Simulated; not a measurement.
Program: an electronic-structure code. Geometries: PBE0-D4/def2-TZVP. ΔE: electronic, gas phase. CBS: MP2 limit from def2 TZ/QZ plus the TZ coupled-cluster correction, frozen cores. This one scheme is used for every species. Functionals use def2-TZVPP. B3LYP here is the variant with VWN-RPA as its local correlation; programs differ in this. HSE06 is defined as in plane-wave codes. Elements past krypton have def2 core potentials. For As, Te outer-core shells are correlated without core-valence functions, which leaves a few kJ/mol of doubt a bond. Scalar relativity is left out up to krypton. One conformer a species, not always the lowest.

`O=C(O)[TeH]` + `N[AsH2]` → `N[AsH][TeH]` + `O=CO`  (ligand exchange at a Te–C bond)

| level | ΔE (kJ/mol) | difference from CCSD(T)/CBS |
| --- | --- | --- |
| LDA (SPW92) | -82.3 | 6.8 |
| PBE-D4 | -87.8 | 1.3 |
| revPBE-D4 | -84.9 | 4.2 |
| BLYP-D4 | -86.8 | 2.3 |
| r2SCAN-D4 | -85.3 | 3.8 |
| PBE0-D4 | -91.8 | -2.7 |
| B3LYP-D4 | -90.5 | -1.4 |
| r2SCANh-D4 | -87.7 | 1.4 |
| r2SCAN0-D4 | -91.0 | -1.9 |
| HSE06-D4 | -92.3 | -3.2 |
| BHLYP-D4 | -96.3 | -7.2 |
| CAM-B3LYP-D4 | -86.0 | 3.1 |
| ωB97X-V | -84.0 | 5.1 |
| ωB97M-V | -86.8 | 2.3 |
| B2PLYP | -88.0 | 1.1 |
| PBE-QIDH | -90.6 | -1.5 |
| PBE | -86.7 | 2.4 |
| revPBE | -87.0 | 2.1 |
| BLYP | -85.8 | 3.3 |
| r2SCAN | -85.1 | 4.0 |
| PBE0 | -90.6 | -1.5 |
| B3LYP | -88.7 | 0.4 |
| r2SCAN0 | -90.6 | -1.5 |
| HSE06 | -91.0 | -1.9 |
| BHLYP | -92.5 | -3.4 |
| CAM-B3LYP | -84.6 | 4.5 |
| LC-ωPBE | -83.7 | 5.4 |
| RPA@PBE/def2-TZVPP | -77.2 | 11.9 |
| HF/def2-SVP | -103.3 | -14.2 |
| CCSD/def2-SVP | -91.8 | -2.7 |
| CCSD(T)/def2-SVP | -89.6 | -0.5 |
| HF/def2-TZVPP | -97.7 | -8.6 |
| MP2/def2-TZVPP | -86.9 | 2.2 |
| SCS-MP2/def2-TZVPP | -85.3 | 3.8 |
| CCSD/def2-TZVPP | -84.9 | 4.2 |
| CCSD(T)/def2-TZVPP | -83.2 | 5.9 |
| MP2/def2-QZVPP | -90.1 | -1.0 |
| SCS-MP2/def2-QZVPP | -88.4 | 0.7 |
| HF/CBS(def2) | -97.3 | -8.2 |
| CCSD/CBS(def2) | -90.8 | -1.7 |
| CCSD(T)/CBS | -89.1 | 0 |

Largest T1 diagnostic among the species: 0.016.

In def2-TZVPP, CCSD(T) changes the Hartree–Fock value by +14.5 kJ/mol (the triples alone add +1.7 kJ/mol) and MP2 changes it by +10.9 kJ/mol. Leaving LDA and LC-ωPBE aside and taking each functional with its dispersion term where it has one, the values, not all of them listed here, spread over 18.7 kJ/mol, from BHLYP-D4 to B97M-V. LDA lies +4.4 kJ/mol from PBE without D4. From PBE to PBE0 (25 % exact exchange), in def2-TZVPP and without D4, ΔE moves by −3.9 kJ/mol.

CCSD(T)/CBS has its own doubt, a few kJ/mol and more with outer-core shells, so smaller differences from it don't rank the levels.

Wall-clock times of runs on species here (5 to 7 atoms): BLYP-D4/def2-TZVPP single point (4 runs), 1 to 2.7 s each; BHLYP-D4/def2-TZVPP single point (4 runs), 1.6 to 5.5 s each; r2SCANh-D4/def2-TZVPP single point (4 runs), 2.1 to 7 s each; r2SCAN-D4/def2-TZVPP single point (4 runs), 2.2 to 6.5 s each; MP2/def2-QZVPP single point (3 runs), 11 to 23 s each; CCSD(T)/def2-QZVPP single point, 8 min. They ran on 2 threads of various AMD EPYC, Arm Neoverse and Intel Xeon processors. The hosts were shared, so the times are rough. The program was a development build.
